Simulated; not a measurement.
Pa, 91 electrons, occupied as [Rn] 5f2 6d1 7s2.

Calculated with a radial shooting solver on a logarithmic mesh with Libxc functionals: Dirac Kohn-Sham, B86b exchange with PBE correlation, spin-unpolarised, spherical densities, finite nucleus; open shells are shared between the two j in proportion to 2j + 1; Fermi nuclear charge, rms radius 5.6995 fm.

Energy parts (hartree):
part                       energy
total                 -27288.1154
kinetic                33182.8709
electron-nucleus      -70204.0581
Hartree                10203.6811
exchange-correlation    -470.6092

Orbitals (lengths in bohr, moments of r in powers of bohr; r(90%) holds 90 % of the orbital's charge):
[
 {"orbital": "1s1/2", "occ.": "2", "eigenvalue (hartree)": "-4139.340", "r(90%)": "0.0257", "<r^4>": "2.080e-07", "<1/r>": "120.1"},
 {"orbital": "2s1/2", "occ.": "2", "eigenvalue (hartree)": "-769.9092", "r(90%)": "0.0909", "<r^4>": "0.00002838", "<1/r>": "30.30"},
 {"orbital": "2p1/2", "occ.": "2", "eigenvalue (hartree)": "-742.8433", "r(90%)": "0.0788", "<r^4>": "0.00001625", "<1/r>": "30.28"},
 {"orbital": "2p3/2", "occ.": "4", "eigenvalue (hartree)": "-609.6088", "r(90%)": "0.0922", "<r^4>": "0.00003016", "<1/r>": "22.50"},
 {"orbital": "3s1/2", "occ.": "2", "eigenvalue (hartree)": "-193.5941", "r(90%)": "0.221", "<r^4>": "0.001010", "<1/r>": "11.04"},
 {"orbital": "3p1/2", "occ.": "2", "eigenvalue (hartree)": "-181.1312", "r(90%)": "0.213", "<r^4>": "0.0008570", "<1/r>": "10.96"},
 {"orbital": "3p3/2", "occ.": "4", "eigenvalue (hartree)": "-150.5251", "r(90%)": "0.238", "<r^4>": "0.001345", "<1/r>": "8.903"},
 {"orbital": "3d3/2", "occ.": "4", "eigenvalue (hartree)": "-130.4420", "r(90%)": "0.213", "<r^4>": "0.0008545", "<1/r>": "8.806"},
 {"orbital": "3d5/2", "occ.": "6", "eigenvalue (hartree)": "-124.1949", "r(90%)": "0.220", "<r^4>": "0.0009729", "<1/r>": "8.386"},
 {"orbital": "4s1/2", "occ.": "2", "eigenvalue (hartree)": "-48.94556", "r(90%)": "0.467", "<r^4>": "0.02064", "<1/r>": "4.731"},
 {"orbital": "4p1/2", "occ.": "2", "eigenvalue (hartree)": "-43.31787", "r(90%)": "0.470", "<r^4>": "0.02107", "<1/r>": "4.623"},
 {"orbital": "4p3/2", "occ.": "4", "eigenvalue (hartree)": "-35.38559", "r(90%)": "0.521", "<r^4>": "0.03181", "<1/r>": "3.917"},
 {"orbital": "4d3/2", "occ.": "4", "eigenvalue (hartree)": "-26.32752", "r(90%)": "0.531", "<r^4>": "0.03370", "<1/r>": "3.735"},
 {"orbital": "4d5/2", "occ.": "6", "eigenvalue (hartree)": "-24.86384", "r(90%)": "0.546", "<r^4>": "0.03780", "<1/r>": "3.588"},
 {"orbital": "4f5/2", "occ.": "6", "eigenvalue (hartree)": "-12.97351", "r(90%)": "0.559", "<r^4>": "0.04148", "<1/r>": "3.315"},
 {"orbital": "4f7/2", "occ.": "8", "eigenvalue (hartree)": "-12.59623", "r(90%)": "0.567", "<r^4>": "0.04388", "<1/r>": "3.260"},
 {"orbital": "5s1/2", "occ.": "2", "eigenvalue (hartree)": "-10.76300", "r(90%)": "0.965", "<r^4>": "0.3822", "<1/r>": "2.087"},
 {"orbital": "5p1/2", "occ.": "2", "eigenvalue (hartree)": "-8.59602", "r(90%)": "1.01", "<r^4>": "0.4629", "<1/r>": "1.976"},
 {"orbital": "5p3/2", "occ.": "4", "eigenvalue (hartree)": "-6.75186", "r(90%)": "1.13", "<r^4>": "0.7057", "<1/r>": "1.716"},
 {"orbital": "5d3/2", "occ.": "4", "eigenvalue (hartree)": "-3.56818", "r(90%)": "1.30", "<r^4>": "1.237", "<1/r>": "1.491"},
 {"orbital": "5d5/2", "occ.": "6", "eigenvalue (hartree)": "-3.29607", "r(90%)": "1.34", "<r^4>": "1.405", "<1/r>": "1.437"},
 {"orbital": "5f5/2", "occ.": "0.857143", "eigenvalue (hartree)": "-0.09789", "r(90%)": "2.64", "<r^4>": "29.46", "<1/r>": "0.8627"},
 {"orbital": "5f7/2", "occ.": "1.14286", "eigenvalue (hartree)": "-0.07228", "r(90%)": "2.78", "<r^4>": "38.70", "<1/r>": "0.8342"},
 {"orbital": "6s1/2", "occ.": "2", "eigenvalue (hartree)": "-1.66694", "r(90%)": "2.15", "<r^4>": "9.411", "<1/r>": "0.8782"},
 {"orbital": "6p1/2", "occ.": "2", "eigenvalue (hartree)": "-1.04765", "r(90%)": "2.44", "<r^4>": "15.64", "<1/r>": "0.7749"},
 {"orbital": "6p3/2", "occ.": "4", "eigenvalue (hartree)": "-0.74843", "r(90%)": "2.80", "<r^4>": "27.03", "<1/r>": "0.6662"},
 {"orbital": "6d3/2", "occ.": "0.4", "eigenvalue (hartree)": "-0.09833", "r(90%)": "5.08", "<r^4>": "298.8", "<1/r>": "0.4046"},
 {"orbital": "6d5/2", "occ.": "0.6", "eigenvalue (hartree)": "-0.08136", "r(90%)": "5.45", "<r^4>": "397.0", "<1/r>": "0.3791"},
 {"orbital": "7s1/2", "occ.": "2", "eigenvalue (hartree)": "-0.15370", "r(90%)": "6.04", "<r^4>": "577.3", "<1/r>": "0.3033"}
]

The highest occupied level is 5f7/2 at -1.967 eV. For comparison, the ionisation energy in NIST's Atomic Spectra Database is 5.9 eV (semi-empirical). In exact Kohn-Sham theory the highest level is minus the ionisation energy, but local and semilocal functionals leave it too shallow, through self-interaction and a potential that decays too fast; potentials with the right tail come closer. The density falls to 0.001 e/bohr^3 at r = 5.43 bohr.

Beside tabulated values, note that spin-unpolarised runs miss the spin-polarisation part of the exchange energy of open shells.

Run time: the calculation behind this took 0.29 s of wall time on one thread (processor not recorded).
